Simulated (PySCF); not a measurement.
C9H13BO2.
Geometry (PBE0-D3(BJ)/def2-SVP, Å), atoms numbered from 1 in this order:
```xyz
25
C9H13BO2 angstrom
C     -2.7303   -2.3699   -2.7436
C     -2.6845   -1.6680   -1.3778
C     -3.6366   -0.4629   -1.3684
C     -3.0731   -2.6558   -0.2657
C     -1.3186   -1.2011   -1.1286
C     -0.1840   -0.8155   -0.9241
C      1.1363   -0.3259   -0.6869
C      1.3319    0.9516   -0.1282
C      2.5894    1.2017    0.4104
O      3.6070    0.4720    0.1999
B      3.5311   -0.5391   -0.9491
O      2.1141   -1.1116   -0.9278
H     -2.0475   -3.2316   -2.7679
H     -2.4444   -1.6816   -3.5521
H     -3.7522   -2.7295   -2.9401
H     -3.6097    0.0545   -0.3983
H     -3.3668    0.2596   -2.1525
H     -4.6679   -0.8019   -1.5513
H     -4.0985   -3.0175   -0.4387
H     -2.3968   -3.5229   -0.2521
H     -3.0381   -2.1747    0.7226
H      0.4864    1.6018    0.0851
H      2.7398    2.0375    1.1105
H      3.6646    0.0836   -1.9949
H      4.3179   -1.4355   -0.7416
```

Computed at PBE0/pcSseg-1 (PySCF, non-relativistic), with Q(17O) = −0.0256 b, Q(11B) = 0.04059 b: O10, 17O (I = 5/2): χzz = -7.077 MHz, η = 0.754; B11, 11B (I = 3/2): χzz = -2.708 MHz, η = 0.765; O12, 17O (I = 5/2): χzz = -7.725 MHz, η = 0.635.

Problem. Where would the pure quadrupole (NQR) lines of 17O at O10 fall for the rigid, isolated species?

Solution. From the eigenvalues of H = χ/[4I(2I − 1)] × [3Iz² − I(I + 1) + η(Ix² − Iy²)], steps between neighbouring levels, labelled as for η = 0: ±1/2↔±3/2 1.581 MHz, ±3/2↔±5/2 1.950 MHz (oxygen bonded to B and C).

Problem. Find the zero-field quadrupole resonance frequencies of 11B at B11.

Solution. From ν = (|χ|/2)√(1 + η²/3): ν = 1.480 MHz (four-coordinate boron).

Problem. Find the zero-field quadrupole resonance frequencies of 17O at O12.

Solution. From the eigenvalues of H = χ/[4I(2I − 1)] × [3Iz² − I(I + 1) + η(Ix² − Iy²)], steps between neighbouring levels, labelled as for η = 0: ±1/2↔±3/2 1.584 MHz, ±3/2↔±5/2 2.171 MHz (boron-bound oxygen).

In a crystal, neighbours and librations shift these lines. These gradients aren't converged with respect to the basis.

One conformer stands for the species.

The PBE0/pcSseg-1 NMR shielding run behind this (25 atoms in its input) took 42 s of wall time on 2 threads of AMD EPYC 7B13, with a peak memory of 2.1 GiB. The host was shared, so the time is rough.
